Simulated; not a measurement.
The gradient vanishes at this geometry of [BH3N]+.

```xyz
5

B      0.7771    -0.0765    -0.0130
N     -0.5363     0.0527     0.0089
H      1.9447    -0.1913    -0.0324
H     -1.0079     0.9535     0.1157
H     -1.1776    -0.7386    -0.0794
```
Charge +1, spin multiplicity 1.

Q: A frequency calculation with frozen-core CCSD(T)/def2-TZVP, restricted follows. What does it show?

A: Minimum. Modes (cm⁻¹): 565, 663, 744, 924, 1451, 1603 (the lowest ones).
